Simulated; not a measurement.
`BC[SiH2]S[SiH3]` + NH₃ → `NC[SiH2]S[SiH3]` + BH₃  (substitution at a C–B bond)

Program: an electronic-structure code. Geometries: PBE0-D4/def2-TZVP. ΔE: electronic, gas phase. CCSD(T)/CBS adds triple-zeta CCSD(T) − MP2 to the extrapolated MP2 energy (def2 sets, frozen cores). This one scheme is used for every species. Functionals use def2-TZVPP. One conformer a species, not always the lowest.

`BC[SiH2]S[SiH3]`:

```xyz
14

B     1.681   -0.555    0.195
C     0.744   -1.219   -0.850
Si   -0.894   -1.159    0.062
S    -0.757    0.323    1.621
Si   -0.820    2.062    0.374
H     2.015    0.589    0.085
H     2.109   -1.192    1.114
H     0.950   -2.279   -1.026
H     0.651   -0.684   -1.796
H    -2.035   -0.848   -0.837
H    -1.148   -2.427    0.788
H     0.100    3.073    0.946
H    -0.396    1.707   -1.004
H    -2.199    2.609    0.327
```

NH₃:

Cartesian coordinates in Å:
```
N 0.085 0.162 0.214
H -0.251 0.714 -0.566
H 0.835 -0.421 -0.136
H -0.669 -0.455 0.487
```

`NC[SiH2]S[SiH3]`:

```xyz
14

N    -1.486   -1.323   -1.368
C    -1.447   -0.025   -0.696
Si    0.217    0.853   -0.810
S     1.768   -0.448   -0.092
Si    1.569    0.023    1.981
H    -1.325   -1.215   -2.362
H    -0.745   -1.919   -1.017
H    -2.226    0.620   -1.117
H    -1.719   -0.161    0.356
H     0.254    2.130   -0.041
H     0.551    1.113   -2.236
H     2.321   -1.012    2.731
H     0.141   -0.002    2.392
H     2.125    1.367    2.278
```

BH₃:

```xyz
4

B     0.000    0.000    0.000
H    -0.348   -0.332   -1.092
H    -0.608   -0.370    0.958
H     0.956    0.702    0.134
```

| level | ΔE (kJ/mol) |
| --- | --- |
| PBE-D4 | 124.7 |
| r2SCAN-D4 | 126.8 |
| HF/def2-TZVPP | 96.1 |
| MP2/CBS(def2) | 127.9 |

**Question.** What does CCSD(T)/CBS give? (Estimate.)

**Answer.** The program gave: +122.0 kJ/mol. The listed levels differ from it by 2.7, 4.8, -25.9, 5.9 kJ/mol.

Largest T1 diagnostic among the species: 0.012.

In def2-TZVPP, CCSD(T) changes the Hartree–Fock value by +23.4 kJ/mol (the triples alone add +3.1 kJ/mol) and MP2 changes it by +29.3 kJ/mol. The D4 term adds +5.5 kJ/mol with B3LYP and +2.8 kJ/mol with PBE0; it sums over pairs of atoms, weighted by their polarisabilities, and B3LYP, whose exchange is more repulsive, gets the larger term.

B3LYP here is the variant with VWN-RPA as its local correlation; programs differ in this.

CCSD(T)/CBS has its own doubt, a few kJ/mol and more with outer-core shells, so smaller differences from it don't rank the levels.

Wall times of runs on species here (4 to 14 atoms): PBE0-D4/def2-TZVPP single point (4 runs), 0.45 to 6 s each on 2 to 4 threads, plus one NVIDIA H100 GPU for one of the runs; r2SCAN-D4/def2-TZVPP single point (4 runs), 0.9 to 8.5 s each on 2 to 4 threads, plus one NVIDIA H100 GPU for one of the runs; CCSD(T)/def2-TZVPP single point (4 runs), 0.85 s to 17 min each on 2 to 4 threads, plus one NVIDIA H100 GPU for one of the runs; PBE0-D4/def2-TZVP relaxation (4 runs), 2 s to 1.8 min each on 2 to 4 threads, plus one NVIDIA H100 GPU for one of the runs. They ran on AMD EPYC 7R13 or Arm Neoverse V1 (where recorded). Some hosts and some GPUs were shared with other jobs. The program was a development build.
